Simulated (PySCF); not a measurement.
CN, charge +1, singlet, at a GFN2-xTB geometry (a state made from the parent by changing its charge); PySCF with PBE/aug-cc-pVDZ, TDA.

The PySCF input:
```python
from pyscf import gto, scf, dft, tdscf

mol = gto.M(
    atom='''
C    -0.00000000   -0.00000000   -0.59337256
N     0.00000000    0.00000000    0.50860505
''',
    basis='aug-cc-pvdz',
    charge=1,
    verbose=4,
)

mf = dft.RKS(mol)
mf.xc = 'pbe'
mf.kernel()
td = mf.TDA()
td.nstates = 5
td.kernel()
td.analyze()
```

**Question.** Write the output that PySCF gives for this input, abridged.

**Answer.** 
```
PySCF version 2.14.0

[INPUT] verbose = 4
[INPUT] num. atoms = 2
[INPUT] num. electrons = 12
[INPUT] charge = 1
[INPUT] spin (= nelec alpha-beta = 2S) = 0
[INPUT] symmetry False subgroup None
[INPUT] Mole.unit = angstrom
[INPUT] Symbol           X                Y                Z      unit          X                Y                Z       unit  Magmom
[INPUT]  1 C      0.000000000000   0.000000000000  -0.593372560000 AA    0.000000000000   0.000000000000  -1.121311628232 Bohr   0.0
[INPUT]  2 N      0.000000000000   0.000000000000   0.508605050000 AA    0.000000000000   0.000000000000   0.961124250071 Bohr   0.0

nuclear repulsion = 20.1686882355441
number of shells = 16
number of NR pGTOs = 70
number of NR cGTOs = 46
basis = aug-cc-pvdz
ecp = {}

******** <class 'pyscf.dft.rks.RKS'> ********
method = RKS
initial guess = minao
damping factor = 0
level_shift factor = 0
DIIS = <class 'pyscf.scf.diis.CDIIS'>
diis_start_cycle = 1
diis_space = 8
diis_damp = 0
SCF conv_tol = 1e-09
SCF conv_tol_grad = None
SCF max_cycles = 50
direct_scf = True
direct_scf_tol = 1e-13
XC library pyscf.dft.libxc version 7.1.2
    S. Lehtola, C. Steigemann, M. J. T. Oliveira, and M. A. L. Marques,  SoftwareX 7, 1–5 (2018)
XC functionals = pbe
    J. P. Perdew, K. Burke, and M. Ernzerhof,  Phys. Rev. Lett. 77, 3865 (1996)
    J. P. Perdew, K. Burke, and M. Ernzerhof,  Phys. Rev. Lett. 78, 1396 (1997)
    J. P. Perdew, K. Burke, and M. Ernzerhof,  Phys. Rev. Lett. 77, 3865 (1996)
    J. P. Perdew, K. Burke, and M. Ernzerhof,  Phys. Rev. Lett. 78, 1396 (1997)
radial grids:
    Treutler-Ahlrichs [JCP 102, 346 (1995); DOI:10.1063/1.469408] (M4) radial grids

becke partition: Becke, JCP 88, 2547 (1988); DOI:10.1063/1.454033
pruning grids: <function nwchem_prune>
grids dens level: 3
symmetrized grids: False
atomic radii adjust function: <function treutler_atomic_radii_adjust>
small_rho_cutoff = 0
Set gradient conv threshold to 3.16228e-05
Initial guess from minao.
tot grids = 28024
init E= -92.8716038256477
  HOMO = -0.3929910227009  LUMO = -0.318870164384464  gap/eV = 2.01693
cycle= 1 E= -91.9077945696015  delta_E= 0.964  |g|= 0.668  |ddm|= 2.07
  HOMO = -0.80914511285796  LUMO = -0.601873069000809  gap/eV = 5.64016
cycle= 2 E= -89.174412579483  delta_E= 2.73  |g|= 3.02  |ddm|= 2.45
  HOMO = -0.769467774074347  LUMO = -0.735229403739093  gap/eV = 0.93167
cycle= 3 E= -92.00319873819  delta_E= -2.83  |g|= 0.481  |ddm|= 1.96
  HOMO = -0.760944007784758  LUMO = -0.736423512087089  gap/eV = 0.66724
cycle= 4 E= -92.060893574252  delta_E= -0.0577  |g|= 0.0449  |ddm|= 0.464
  HOMO = -0.746379951592332  LUMO = -0.724311336244694  gap/eV = 0.60052
cycle= 5 E= -92.0587641364806  delta_E= 0.00213  |g|= 0.109  |ddm|= 0.127
  HOMO = -0.749694998904846  LUMO = -0.727231535741194  gap/eV = 0.61126
cycle= 6 E= -92.0601436630085  delta_E= -0.00138  |g|= 0.0749  |ddm|= 0.0254
  HOMO = -0.749153882107107  LUMO = -0.726721319248911  gap/eV = 0.61042
cycle= 7 E= -92.0613065143446  delta_E= -0.00116  |g|= 0.0279  |ddm|= 0.0379
  HOMO = -0.749340942435182  LUMO = -0.726583412607379  gap/eV = 0.61926
cycle= 8 E= -92.0614982031016  delta_E= -0.000192  |g|= 0.000528  |ddm|= 0.0229
  HOMO = -0.749291951330123  LUMO = -0.726557903638617  gap/eV = 0.61862
cycle= 9 E= -92.061498265026  delta_E= -6.19e-08  |g|= 5.49e-05  |ddm|= 0.000414
  HOMO = -0.749288868682007  LUMO = -0.726555430720123  gap/eV = 0.61861
cycle= 10 E= -92.0614982656377  delta_E= -6.12e-10  |g|= 7.89e-06  |ddm|= 3.99e-05
  HOMO = -0.749289370263939  LUMO = -0.726555012822783  gap/eV = 0.61863
Extra cycle  E= -92.0614982640387  delta_E= 1.6e-09  |g|= 8.33e-05  |ddm|= 6.9e-05
converged SCF energy = -92.0614982640387

******** <class 'pyscf.tdscf.rks.TDA'> for <class 'pyscf.dft.rks.RKS'> ********
nstates = 5 singlet
deg_eia_thresh = 1.000e-03
wfnsym = None
conv_tol = 1e-05
eigh lindep = 1e-12
eigh level_shift = 0
eigh max_cycle = 100

Excitation energies (eV)
[ 1.08800407  1.08800407  5.35223203  9.68615502 10.03247462]

** Singlet excitation energies and oscillator strengths **
Excited State   1:      1.08800 eV   1139.56 nm  f=0.0047
       6 -> 7        -0.70493
Excited State   2:      1.08800 eV   1139.56 nm  f=0.0047
       5 -> 7        -0.70493
Excited State   3:      5.35223 eV    231.65 nm  f=0.1152
       4 -> 7         0.62154
       5 -> 8         0.16602
       5 -> 9        -0.16821
       6 -> 8        -0.16821
       6 -> 9        -0.16602
Excited State   4:      9.68616 eV    128.00 nm  f=0.0000
       5 -> 8         0.35587
       5 -> 9         0.35122
       6 -> 8         0.35122
       6 -> 9        -0.35587
Excited State   5:     10.03247 eV    123.58 nm  f=0.0000
       5 -> 8         0.12855
       5 -> 9         0.48311
       6 -> 8        -0.48311
       6 -> 9         0.12855

** Transition electric dipole moments (AU) **
state          X           Y           Z        Dip. S.      Osc.
  1         0.3645      0.2078      0.0000      0.1760      0.0047
  2        -0.2078      0.3645      0.0000      0.1760      0.0047
  3        -0.0000      0.0000     -0.9373      0.8785      0.1152
  4        -0.0000     -0.0000     -0.0000      0.0000      0.0000
  5        -0.0000     -0.0000      0.0000      0.0000      0.0000

** Transition velocity dipole moments (imaginary part, AU) **
state          X           Y           Z        Dip. S.      Osc.
  1        -0.0650     -0.0371     -0.0000      0.0056      0.0934
  2         0.0371     -0.0650     -0.0000      0.0056      0.0934
  3        -0.0000      0.0000      0.2155      0.0464      0.1573
  4        -0.0000     -0.0000     -0.0000      0.0000      0.0000
  5        -0.0000     -0.0000     -0.0000      0.0000      0.0000

** Transition magnetic dipole moments (imaginary part, AU) **
state          X           Y           Z
  1         0.0226     -0.0396     -0.0000
  2         0.0396      0.0226      0.0000
  3        -0.0000     -0.0000     -0.0000
  4         0.0000     -0.0000      0.0000
  5         0.0000     -0.0000     -0.0000
```
